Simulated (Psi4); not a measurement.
C3H12InN, charge +2, singlet, at a GFN2-xTB geometry of the parent state (such geometries of metal compounds can be far from the true shape) (a state made from the parent by changing its charge) (all electrons, no relativity); PBE0/3-21G run with Psi4.

Here is a job for Psi4.
```
memory 2 GB

molecule {
2 1
In   -0.23293961    0.00024518    0.04242891
C     0.35023993    2.26614986    0.21138313
H     1.43264345    2.31536444    0.19371083
H    -0.07777280    2.63692115    1.13553161
H    -0.11399881    2.69444573   -0.66928898
C     0.82745706   -0.30550006    2.10816435
H     1.77262321    0.22409967    2.08491199
H     0.93764707   -1.38288673    2.15851271
H     0.14600370    0.08050897    2.85740217
C    -1.83839924   -1.04718816   -1.08493309
H    -2.80917320   -0.75594008   -0.68966799
H    -1.70059162   -2.12135513   -0.97315695
H    -1.76459838   -0.76238733   -2.13334608
N     1.66964248   -0.80140164   -1.27984596
H     1.57194465   -1.79783494   -1.47019455
H     2.57767371   -0.67499805   -0.83581992
H     1.71835601   -0.33891010   -2.18637604
}

set {
  basis 3-21g
  scf_type pk
}

energy('pbe0')
print_variables()
```

Output, abridged:

```
   => Loading Basis Set <=

    Name: 3-21G
    Role: ORBITAL
    Keyword: BASIS

         ---------------------------------------------------------
                                   SCF
               by Justin Turney, Rob Parrish, Andy Simmonett
                          and Daniel G. A. Smith
                              RKS Reference
         ---------------------------------------------------------

  ==> Geometry <==

    Molecular point group: c1
    Full point group: C1

    Geometry (in Angstrom), charge = 2, multiplicity = 1:

       Center              X                  Y                   Z               Mass
    ------------   -----------------  -----------------  -----------------  -----------------
         IN          -0.190034013316     0.000891681485     0.035440637390   114.903878776000
         C            0.393145526684     2.266796361485     0.204394857390    12.000000000000
         H            1.475549046684     2.316010941485     0.186722557390     1.007825032230
         H           -0.034867203316     2.637567651485     1.128543337390     1.007825032230
         H           -0.071093213316     2.695092231485    -0.676277252610     1.007825032230
         C            0.870362656684    -0.304853558515     2.101176077390    12.000000000000
         H            1.815528806684     0.224746171485     2.077923717390     1.007825032230
         H            0.980552666684    -1.382240228515     2.151524437390     1.007825032230
         H            0.188909296684     0.081155471485     2.850413897390     1.007825032230
         C           -1.795493643316    -1.046541658515    -1.091921362610    12.000000000000
         H           -2.766267603316    -0.755293578515    -0.696656262610     1.007825032230
         H           -1.657686023316    -2.120708628515    -0.980145222610     1.007825032230
         H           -1.721692783316    -0.761740828515    -2.140334352610     1.007825032230
         N            1.712548076684    -0.800755138515    -1.286834232610    14.003074004430
         H            1.614850246684    -1.797188438515    -1.477182822610     1.007825032230
         H            2.620579306684    -0.674351548515    -0.842808192610     1.007825032230
         H            1.761261606684    -0.338263598515    -2.193364312610     1.007825032230

  Running in c1 symmetry.

  Rotational constants: A =      0.08486  B =      0.06612  C =      0.05987 [cm^-1]
[...]
   @RKS iter   8: -5891.57946110755165   -2.34072e-04   2.24796e-04 ADIIS/DIIS
   @RKS iter   9: -5891.57968847874417   -2.27371e-04   1.63940e-04 ADIIS/DIIS
   @RKS iter  10: -5891.57985449047101   -1.66012e-04   6.93422e-05 DIIS
   @RKS iter  11: -5891.57988952943742   -3.50390e-05   8.16574e-06 DIIS
   @RKS iter  12: -5891.57989001167607   -4.82239e-07   2.06353e-06 DIIS
   @RKS iter  13: -5891.57989004081173   -2.91357e-08   3.70828e-07 DIIS
  Energy and wave function converged.

  ==> Post-Iterations <==

   Electrons on quadrature grid:
      Ntotal   =   83.9999594662 ; deviation = -4.053e-05

    Orbital Energies [Eh]
    ---------------------

    Doubly Occupied:

[...]
    Virtual:

[...]
    Final Occupation by Irrep:
              A
    DOCC [    42 ]
    NA   [    42 ]
    NB   [    42 ]

  @RKS Final Energy: -5891.57989004081173

   => Energetics <=

    Nuclear Repulsion Energy =            496.4360258331866476
    One-Electron Energy =               -9085.4709423198637523
    Two-Electron Energy =                2834.9658016995240359
    DFT Exchange-Correlation Energy =    -137.5107752536589771
    Empirical Dispersion Energy =           0.0000000000000000
    VV10 Nonlocal Energy =                  0.0000000000000000
    Total Energy =                      -5891.5798900408117333

Computation Completed

Properties will be evaluated at   0.000000,   0.000000,   0.000000 [a0]

Properties computed using the SCF density matrix

 Multipole Moments:

 ------------------------------------------------------------------------------------
     Multipole            Electronic (a.u.)      Nuclear  (a.u.)        Total (a.u.)
 ------------------------------------------------------------------------------------

 L = 1.  Multiply by 2.5417464519 to convert [e a0] to [Debye]
 Dipole X            :         -4.9744886            6.9728650            1.9983765
 Dipole Y            :          0.5047970            0.1050667            0.6098637
 Dipole Z            :          1.4287868           -1.1357092            0.2930776
 Magnitude           :                                                    2.1098191

 ------------------------------------------------------------------------------------

  Variable Map:
  ----------------------------------------------------------------------------
[...]
  Array Variable Map:
  ----------------------------------------------------------------------------
[...]
[...]
```
